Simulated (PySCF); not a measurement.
Compound: Au(CO)(SiH3), CH3AuOSi (singlet state).
SMILES: `[O+]#[C-]->[Au][SiH3]`

The closed-shell ground state was solved at several levels (PySCF, density fitting, gas phase). Isolated species at its PBE0-D3(BJ)/def2-SVP geometry, gas phase. Atoms past krypton carry effective core potentials; spin–orbit coupling is left out.

| level | basis functions | total energy (Eh) | HOMO (eV) | LUMO (eV) | gap (eV) | dipole (D) |
| --- | --- | --- | --- | --- | --- | --- |
| CAM-B3LYP/def2-SVPD | 126 | -540.1169 | -8.59 | -1.32 | 7.27 | 3.49 |
| B3LYP/pcSseg-1 (def2-TZVP on Au) | 113 | -540.4471 | -7.28 | -2.57 | 4.71 | 3.31 |

Problem. Estimate the row for PBE0/pcSseg-1 (def2-TZVP on Au), a basis of 113 functions; the other rows only guide the guess.

Solution. Total energy -540.1125 Eh, HOMO -7.45 eV, LUMO -2.34 eV, gap 5.11 eV, dipole 3.46 D.

Problem. Over all these levels, which gives the widest orbital gap and which the narrowest?

Solution. CAM-B3LYP/def2-SVPD (range-separated hybrid) has the widest, 7.27 eV, and B3LYP/pcSseg-1 (def2-TZVP on Au) (global hybrid, 20 % exact exchange) the narrowest, 4.71 eV. Functional and basis both differ between the two, so the spread mixes both effects.

Problem. How far do the dipole and the HOMO energy spread over the levels?

Solution. The dipole runs from 3.31 to 3.49 D (mean 3.42 D) and the HOMO from -8.59 to -7.28 eV.

Wall times with 7 atoms in the input: PBE0/pcSseg-1 Au:def2-TZVP NMR shielding, 5.7 s; B3LYP/pcSseg-1 Au:def2-TZVP NMR shielding, 5.8 s; TDDFT CAM-B3LYP/def2-SVPD, 24 s. They ran on one thread (processor not recorded). The times give a sense of scale, and aren't a controlled comparison.
